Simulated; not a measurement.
Values are calculated unless marked as measured or tabulated.
Ionisation ladder of silver, from Ag27+ to Ag31+. Each ion is in the ground configuration listed by NIST, and IE = E(next ion) - E(this ion). Code: a radial shooting solver on a logarithmic mesh with Libxc functionals. Model: Dirac Kohn-Sham, PBE, spin-unpolarised, spherical densities, point nucleus; open shells are shared between the two j in proportion to 2j + 1.

species,configuration,E (hartree),"IE, Delta-SCF (eV)",-e(HOMO) (eV),HOMO,<r> HOMO (bohr),"IE, NIST (eV)",kind,error (eV)
Ag27+,[Ar] 3d2,-4838.44658,1453.0,1411.3,3d5/2,0.299,1460,theory,-7.0
Ag28+,[Ar] 3d1,-4785.05133,1530.2,1487.8,3d5/2,0.295,1535,theory,-4.8
Ag29+,[Ar],-4728.81814,1764.7,1716.0,3p3/2,0.328,1747,semi-emp.,+17.7
Ag30+,[Ne] 3s2 3p5,-4663.96666,1835.4,1786.1,3p3/2,0.325,1811,semi-emp.,+24.9
Ag31+,[Ne] 3s2 3p4,-4596.51828,1906.6,1856.8,3p3/2,0.323,1888,semi-emp.,+18.6

Reference values: NIST Atomic Spectra Database (exp. = measured, semi-emp. = semi-empirical, theory = theoretical value adopted there). Errors are taken from the NIST values before rounding. The ionisation energy per charge of the ion left behind rises most, in proportion, at Ag29+ ([Ar]), from 52.765 to 58.823 eV. Against the entries that are not theoretical the mean signed error is +1.1 % and the largest +1.4 %. Spin polarisation and multiplet splitting are left out, so open shells lie too high by an amount that depends on their filling. Sharing an open shell by 2j + 1 raises it above the true ground level by a part of the spin-orbit splitting, which enters the differences from NIST.

Beside tabulated values, note that spin-unpolarised runs miss the spin-polarisation part of the exchange energy of open shells.

Timing: 6 timed runs behind this needed 0.04 to 2.8 s of wall time each (median 0.05 s), on one thread (processor not recorded).
